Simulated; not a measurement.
## A geometry optimisation of CH6AlGaSn with r2SCAN-D4/def2-SVP

The starting geometry of this gas-phase singlet was optimised with GFN2-xTB.

```yaml
atoms:
  - { symbol: C, position_ang: [-0.9284, 0.1551, 0.2836] }
  - { symbol: Al, position_ang: [0.5759, 0.6182, -1.0531] }
  - { symbol: Ga, position_ang: [-0.2506, -1.9156, -0.9140] }
  - { symbol: Sn, position_ang: [-0.8173, 2.4304, 0.7551] }
  - { symbol: H, position_ang: [-0.8117, -0.3271, 1.2686] }
  - { symbol: H, position_ang: [0.5211, 2.1747, 1.9371] }
  - { symbol: H, position_ang: [-1.9822, 0.0087, -0.0222] }
  - { symbol: H, position_ang: [1.8341, -0.3247, -0.7119] }
  - { symbol: H, position_ang: [0.8794, 2.2063, -0.9841] }
  - { symbol: H, position_ang: [-0.0052, 0.1599, -2.4961] }
```

Question: Where would you expect an optimisation with r2SCAN-D4/def2-SVP to take it?

Answer: A new bond forms, giving a structure with H9 bridging Sn4 and Al2, given below by its coordinates. Contacts that close: Sn4–H9 (2.44 → 2.02 Å).

The energy falls by 0.44 eV over 17 steps:

```
step  E − E(last) (eV)
   1             0.437
   3             0.197
   5             0.169
   6             0.162
   8             0.112
  10             0.029
  12             0.006
  13             0.001
  15             0.000
  17             0.000
```

Final geometry (Å):

```xyz
10

C    -0.8906    0.0375    0.2758
Al    0.7213    0.5563   -0.8007
Ga   -0.8475   -1.6244   -1.2621
Sn   -0.7333    2.3796    0.7513
H    -0.8858   -0.4533    1.2628
H     0.8542    2.0553    1.5118
H    -1.9419    0.0789   -0.0816
H     2.1901    0.0978   -0.4286
H     0.3505    2.2324   -0.9415
H     0.1982   -0.1742   -2.2241
```

Frequencies at the end are all real (lowest 91 cm⁻¹). Atoms past krypton carry core potentials, without spin–orbit terms. Run with an electronic-structure code, 75 s on 2 threads of Arm Neoverse V1 (shared host).
